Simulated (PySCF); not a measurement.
Atoms are numbered as in `[F:1][C:2]([F:3])([F:4])[c:5]1[cH:6][o:7][c:8]([SiH3:9])[cH:10]1`. Hydrogens are named by the atom that carries them.

Theoretical values (PySCF 2.14.0 with density-fitted response routines): PBE0/pcSseg-1 with gauge-including orbitals, coordinates at the GFN2-xTB level. Averaged over atoms made equivalent by symmetry, fast rotation or ring inversion, in vacuum, non-relativistic, a single conformation.

Shifts are taken against calculated references (same method and geometry level): TMS for 13C (186.93 ppm) and 1H (31.72 ppm) and 29Si (349.16 ppm); CFCl3 for 19F (170.95 ppm); 17O (336.08 ppm) against H2O.

```json
{"atoms": "H(Si9)", "nucleus": "1H", "count": "3", "δ (ppm)": "?"}
{"atoms": "H(C10)", "nucleus": "1H", "count": "1", "δ (ppm)": "7.33"}
{"atoms": "H(C6)", "nucleus": "1H", "count": "1", "δ (ppm)": "?"}
{"atoms": "F1/F3/F4", "nucleus": "19F", "count": "3", "δ (ppm)": "-70.3"}
{"atoms": "C8", "nucleus": "13C", "count": "1", "δ (ppm)": "154.4"}
{"atoms": "C5", "nucleus": "13C", "count": "1", "δ (ppm)": "127.5"}
{"atoms": "C2", "nucleus": "13C", "count": "1", "δ (ppm)": "132.4"}
{"atoms": "C6", "nucleus": "13C", "count": "1", "δ (ppm)": "154.7"}
{"atoms": "C10", "nucleus": "13C", "count": "1", "δ (ppm)": "128.7"}
{"atoms": "Si9", "nucleus": "29Si", "count": "1", "δ (ppm)": "-85.3"}
{"atoms": "O7", "nucleus": "17O", "count": "1", "δ (ppm)": "?"}
```

Estimate the values marked ?.

Results:


- H(C6): 8.23 ppm, hydrogen on an aromatic CH next to the ring oxygen; aromatic region
- H(Si9): 4.50 ppm, hydrogen on a silicon bonded to C
- O7: 326.9 ppm, aromatic ring oxygen

Shifts are as computed. Against solution values, carbons near 30 ppm lie about +3 ppm off and those near 130 ppm about +5 ppm. Of 1211 compounds with measured shifts, 218 miss one by over three times the rms of a fit or turn the order of signals round; such compounds aren't used in these exercises. Unscaled 19F shifts against computed CFCl3 carry errors that often reach 10 to 50 ppm. Unscaled 17O shifts of doubly bonded oxygen tend to come out too high, by tens of ppm or more. Experimental scales use liquid or dissolved standards, which lie at an offset from isolated H2O (liquid H2O: subtract about 36 ppm).

Time and hardware: the PBE0/pcSseg-1 NMR shielding run behind this (15 atoms in its input) took 71 s of wall time on one thread of Arm Neoverse N1, with a peak memory of 0.89 GiB. The host was shared with other jobs, which can slow a run.
